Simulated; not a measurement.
Question: The mean radii <r> (bohr) of the occupied orbitals of an atom or ion are listed with their occupations. All-electron calculation, Dirac Kohn-Sham, PBE, spin-unpolarised, spherical densities, point nucleus. Program: a radial shooting solver on a logarithmic mesh with Libxc functionals.

orbital  occ.      <r>
1s1/2       2  0.01119
2s1/2       2  0.04609
2p1/2       2  0.03659
2p3/2       4  0.04864
3s1/2       2   0.1211
3p1/2       2   0.1129
3p3/2       4   0.1344
3d3/2       4   0.1151
3d5/2       6   0.1211
4s1/2       2   0.2607
4p1/2       2   0.2574
4p3/2       4   0.2977
4d3/2       4   0.2904
4d5/2       6   0.3016
4f5/2       6   0.2827
4f7/2       8   0.2880
5s1/2       2   0.5249
5p1/2       2   0.5389
5p3/2       4   0.6224
5d3/2       4   0.6733
5d5/2       6   0.7009
6s1/2       2    1.141
6p1/2       2    1.258
6p3/2       4    1.531
5f5/2       6   0.9281
5f7/2       8   0.9578
7s1/2       2    3.028
6d3/2     0.4    2.355
6d5/2     0.6    2.532

Name the element and its charge. Open shells, if any, are shared by 2j + 1.

Answer: Z = 104, rutherfordium, charge +1: Rf+ in [Rn] 5f14 6d1 7s2. The 1s radius gives Z: for a bare nucleus <r> = (2 gamma + 1)/(2Z) with gamma = sqrt(1 - (Z/c)^2), 0.01107 bohr for Z = 104, and screening makes it slightly larger (0.01119 here). The occupations add up to 103, and the charge is Z minus that.

The calculation behind this took 0.25 s of wall time on one thread (processor not recorded).
